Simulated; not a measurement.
`C[N]=[W]([OH])([F])([O]C)[O]C` at its PBE0-D4/def2-TZVP geometry, where that method's forces vanish. The species carries charge 0 and has multiplicity 1. W: def2 effective core potential.

```xyz
19

C    -2.1355   -1.9872   -0.7602
N    -1.2146   -0.9179   -0.6757
W     0.0592    0.2407   -0.7800
O     1.5113   -0.1491   -1.9963
F    -0.5325    1.2923   -2.2619
O    -0.3084    1.7149    0.3293
C    -0.8920    1.8245    1.5995
O     1.2054   -0.5307    0.5149
C     2.5311   -0.1772    0.8012
H    -2.4174   -2.1773   -1.8007
H    -3.0430   -1.7612   -0.1921
H    -1.6921   -2.9016   -0.3518
H     1.4068    0.2131   -2.8802
H    -1.9422    1.5185    1.5709
H    -0.3611    1.1922    2.3198
H    -0.8335    2.8654    1.9261
H     3.1472   -0.2788   -0.0984
H     2.9155   -0.8396    1.5803
H     2.5957    0.8593    1.1553
```

(1) What forces (eV/Å) does r2SCAN-D4/def2-TZVPP give on these atoms in the Gaussian-basis code of the program? (Best estimate.)

Answers

(1) Computed: 
```
C1  -0.087 -0.104 -0.019
N2  -0.355 -0.279  0.069
W3   0.140  0.269 -0.204
O4   0.183 -0.064 -0.073
F5  -0.017  0.079 -0.081
O6   0.086  0.201 -0.119
C7  -0.128  0.035  0.270
O8  -0.062 -0.178  0.134
C9   0.279  0.055  0.070
H10 -0.011 -0.016  0.010
H11  0.000 -0.015 -0.007
H12 -0.018 -0.008 -0.005
H13 -0.011  0.023 -0.038
H14  0.006 -0.004 -0.001
H15  0.004 -0.006 -0.002
H16  0.000 -0.009  0.002
H17 -0.007  0.003  0.008
H18  0.001  0.007 -0.005
H19 -0.006  0.008 -0.007
```

Wall-clock times of runs on this molecule (19 atoms): PBE0-D4/def2-TZVPP single point, 2.5 s; r2SCAN-D4/def2-TZVPP single point, 3.9 s; PBE0-D4/def2-TZVP relaxation, 83 s. They ran on one NVIDIA H100 GPU, with 4 threads of AMD EPYC 7R13. The hosts and some GPUs were shared, and the program was a development build.
